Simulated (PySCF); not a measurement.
Screening by computed properties: pick the candidate that meets the target.

Each SMILES stands for a single optimised conformer of the isolated species, non-relativistic unless stated. Electronic properties by PySCF.

The conformers computed, where there is a choice (atom-mapped SMILES and torsion angles):
- `[SiH3:1][NH:2][Si@@H:3]([SiH3:4])[SiH2:5][PH2:6]`: Si1–N2–Si3–Si4 166°, N2–Si3–Si5–P6 -37°, H–P6–Si5–Si3 -49°, H–P6–Si5–Si3 43°
- `[O:1]=[C:2]=[P:3][CH:4]1[CH2:5][CH2:6][CH2:7]1`: C2–P3–C4–C5 54°
- `[CH3:1][CH2:2][S:3](=[O:4])(=[O:5])[Cl:6]`: C1–C2–S3–O4 -48°

**Question.** Wanted: static isotropic polarisability above 80 au (B3LYP/def2-SVPD) and HOMO–LUMO gap above 4.5 eV (B3LYP/def2-SVPD), at GFN2-xTB geometries. Which candidate meets both?
A. `CCS(=O)(=O)Cl`
B. `O=C=PC1CCC1`
C. `[SiH3]N[Si@@H]([SiH3])[SiH2]P`
D. `C#C/C=C\C#C`

**Answer.** C. Computed values:
```csv
species,static isotropic polarisability,HOMO–LUMO gap
CCS(=O)(=O)Cl,66.4 au,6.98 eV
C#C/C=C\C#C,73.5 au,4.79 eV
O=C=PC1CCC1,84.4 au,4.20 eV
[SiH3]N[Si@@H]([SiH3])[SiH2]P,151.4 au,5.70 eV
```

**Question.** Wanted: lowest singlet excitation between 4 eV and 4.9 eV (TDDFT B3LYP/def2-SVPD) and HOMO energy above -8 eV (B3LYP/def2-SVPD), at GFN2-xTB geometries. Which candidate meets both?
A. `C#C[P@@]1(=O)C[C@@H]1C`
B. `O=C=PC1CCC1`
C. `[SiH3]N[Si@@H]([SiH3])[SiH2]P`
D. `CCS(=O)(=O)Cl`

**Answer.** C. Computed values:
```
                      species  lowest singlet excitation  HOMO energy
                  O=C=PC1CCC1                    2.73 eV     -6.28 eV
[SiH3]N[Si@@H]([SiH3])[SiH2]P                    4.81 eV     -6.75 eV
       C#C[P@@]1(=O)C[C@@H]1C                    4.97 eV     -6.97 eV
                CCS(=O)(=O)Cl                    5.72 eV     -8.86 eV
```

**Question.** Wanted: lowest triplet excitation (Tamm–Dancoff) below 4 eV (TDA B3LYP/def2-SVPD) and dipole moment above 0.7 D (B3LYP/def2-SVPD), at GFN2-xTB geometries. Which candidate meets both?
A. `CCS(=O)(=O)Cl`
B. `C#C/C=C\C#C`
C. `O=C=PC1CCC1`
D. `[SiH3]N[Si@@H]([SiH3])[SiH2]P`

**Answer.** C. Computed values:
```
                      species  lowest triplet excitation (Tamm–Dancoff)  dipole moment
                  O=C=PC1CCC1                                   2.38 eV         2.37 D
                  C#C/C=C\C#C                                   2.80 eV         0.16 D
[SiH3]N[Si@@H]([SiH3])[SiH2]P                                   4.42 eV         1.20 D
                CCS(=O)(=O)Cl                                   5.13 eV         4.31 D
```

**Question.** Wanted: electronic spatial extent ⟨r²⟩ about the centre of nuclear charge above 1500 bohr² (B3LYP/def2-SVPD) and smallest rotational constant below 1.6 GHz (GFN2-xTB), at GFN2-xTB geometries. Which candidate meets both?
A. `CCS(=O)(=O)Cl`
B. `C#C/C=C\C#C`
C. `O=C=PC1CCC1`
D. `[SiH3]N[Si@@H]([SiH3])[SiH2]P`

**Answer.** D. Computed values:
```
                      species  electronic spatial extent ⟨r²⟩ about the centre of nuclear charge  smallest rotational constant
                  C#C/C=C\C#C                                                          598 bohr²                     1.938 GHz
                CCS(=O)(=O)Cl                                                          765 bohr²                     1.795 GHz
                  O=C=PC1CCC1                                                          926 bohr²                     1.357 GHz
[SiH3]N[Si@@H]([SiH3])[SiH2]P                                                         2168 bohr²                     0.553 GHz
```

Time and hardware: 5 timed runs behind this (TDDFT B3LYP/def2-SVPD; inputs of 10 to 18 atoms) needed 10 to 88 s of wall time each (median 32 s), on one thread of Arm Neoverse N1 or Arm Neoverse V1 (where recorded). Some hosts were shared, so the times are rough.
